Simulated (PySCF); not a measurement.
Identify the unknown among the candidates.

All candidates are C6H9FOSi.

* 1H NMR: chemical shifts (computed TMS as zero) by class: 5.08 (1 H), 5.07 (1 H), 4.41 (1 H), 4.27 (1 H), 2.21 (1 H), 2.07 (3 H), 1.90 (1 H) ppm [GIAO PBE0/pcSseg-1]
* 13C NMR: chemical shifts (computed TMS as zero) by class: 114.4 (1 C), 94.0 (1 C), 83.6 (1 C), 70.3 (1 C), 39.2 (1 C), 5.7 (1 C) ppm [GIAO PBE0/pcSseg-1]
* Dipole: 2.96 D [PBE0/pcSseg-1]
* Rotational structure: rotational constants A, B, C: 2.585, 0.722, 0.660 GHz [GFN2-xTB]
* NMR, other nuclei: isotropic shieldings of nuclei other than C and H, by class: 294 (1 O), 422 (1 F), 368 (1 Si) ppm [GIAO PBE0/pcSseg-1]

Electronic properties: PySCF, gas phase, density fitting. Levels stand in brackets. Geometry: GFN2-xTB, one conformer, isolated molecule. GFN2-xTB frequencies show an imaginary mode (38i cm⁻¹), so this geometry is no minimum at that level. NMR values are class means; diastereotopic atoms form classes of their own.

Problem. Which candidate is it?
A. `C#C/C(F)=C/[SiH2]OCC`
B. `CC#CC[SiH2]O/C=C\F`
C. `C=C[C@@H]1C(=C)[C@@H]1O[SiH2]F`
D. `CC#C[Si@@H]1OCC[C@H]1F`
E. `O=C/C=C(\F)[SiH2]C1CC1`

Solution. D. It is `CC#C[Si@@H]1OCC[C@H]1F`. Numbering: `[CH3:1][C:2]#[C:3][Si@@H:4]1[O:5][CH2:6][CH2:7][C@H:8]1[F:9]`. Its formula, C6H9FOSi, gives 3 degrees of unsaturation: 1 ring and 2 π bonds in the structure found. 6 carbons fall into 6 classes; from least to most shielded: alkyne carbon [C2] (114.4 ppm), sp3 C–F carbon [C8] (94.0 ppm), alkyne carbon [C3] (83.6 ppm), ring sp3 carbon bound to oxygen [C6] (70.3 ppm), ring CH2 carbon [C7] (39.2 ppm), propargylic carbon [C1] (5.7 ppm). Hydrogen classes from least to most shielded: 1 H on an sp3 C–F carbon, C8 (5.08 ppm), 1 H on an oxygen-bound silicon, Si4 (5.07 ppm), 1 H on an sp3 carbon bound to oxygen, C6 (4.41 ppm), 1 H on an sp3 carbon bound to oxygen, C6 (4.27 ppm), 1 H on a ring CH2 carbon, C7 (2.21 ppm), 3 H on a propargylic carbon, C1 (2.07 ppm), 1 H on a ring CH2 carbon, C7 (1.90 ppm). The other shieldings belong to: 294 ppm, silyl ether oxygen [O5]; 422 ppm, alkyl fluorine [F9]; 368 ppm, oxygen-bound silicon [Si4]. The optimised geometry has point group C1 and is an asymmetric top.

The others, at the same levels:
- `C=C[C@@H]1C(=C)[C@@H]1O[SiH2]F` fails: its computed 13C shifts are 145.6 (1 C), 142.9 (1 C), 125.5 (1 C), 116.7 (1 C), 57.1 (1 C), 34.6 (1 C) ppm, 1H shifts are 6.25 (1 H), 6.10 (1 H), 5.78 (1 H), 5.58 (1 H), 5.36 (1 H), 4.93 (1 H), 4.85 (1 H), 4.46 (1 H), 2.34 (1 H) ppm and rotational constant A is 1.907 GHz (against 2.585 GHz).
- `CC#CC[SiH2]O/C=C\F` fails: its computed 13C shifts are 143.9 (1 C), 134.2 (1 C), 80.8 (1 C), 78.2 (1 C), 6.1 (1 C), 4.9 (1 C) ppm, 1H shifts are 6.58 (1 H), 5.81 (1 H), 5.13 (2 H), 2.07 (2 H), 1.92 (3 H) ppm and rotational constant A is 4.226 GHz (against 2.585 GHz).
- `C#C/C(F)=C/[SiH2]OCC` fails: its computed 13C shifts are 160.3 (1 C), 122.6 (1 C), 88.9 (1 C), 80.7 (1 C), 63.5 (1 C), 19.4 (1 C) ppm, 1H shifts are 5.88 (1 H), 5.41 (2 H), 4.07 (2 H), 2.76 (1 H), 1.32 (3 H) ppm and rotational constant A is 4.247 GHz (against 2.585 GHz).
- `O=C/C=C(\F)[SiH2]C1CC1` fails: it has 5 carbon classes against 6; its computed 13C shifts are 196.2 (1 C), 190.1 (1 C), 131.2 (1 C), 4.4 (2 C), -4.1 (1 C) ppm, 1H shifts are 10.49 (1 H), 5.77 (1 H), 4.27 (2 H), 0.86 (2 H), 0.34 (2 H), 0.10 (1 H) ppm and smallest rotational constant is 0.558 GHz (against 0.660 GHz).

Each candidate is one conformer, not necessarily the lowest. Dipoles, sizes and rotational constants follow the conformer. The torsions of the flexible species, by atom-mapped SMILES:
- `[CH2:1]=[CH:2][C@@H:3]1[C:4](=[CH2:5])[C@@H:6]1[O:7][SiH2:8][F:9]`: C1–C2–C3–C4 -156°, C4–C6–O7–Si8 -36°, C6–O7–Si8–F9 163°
- `[CH3:1][C:2]#[C:3][CH2:4][SiH2:5][O:6]/[CH:7]=[CH:8]\[F:9]`: C3–C4–Si5–O6 -177°, C4–Si5–O6–C7 180°, Si5–O6–C7–C8 0°
- `[CH:1]#[C:2]/[C:3]([F:4])=[CH:5]/[SiH2:6][O:7][CH2:8][CH3:9]`: C3–C5–Si6–O7 177°, C5–Si6–O7–C8 179°, Si6–O7–C8–C9 72°
- `[O:1]=[CH:2]/[CH:3]=[C:4](\[F:5])[SiH2:6][CH:7]1[CH2:8][CH2:9]1`: O1–C2–C3–C4 179°, C3–C4–Si6–C7 92°, C4–Si6–C7–C8 -85°

The conformers of `CC#C[Si@@H]1OCC[C@H]1F` aren't listed.

Run times: 5 timed runs behind this (PBE0/pcSseg-1 NMR shielding; inputs of 18 atoms) took 57 s to 2.2 min of wall time each (median 81 s), on one thread of Arm Neoverse N1 or Intel Xeon at 2.5 GHz. The hosts were shared, so the times are rough.
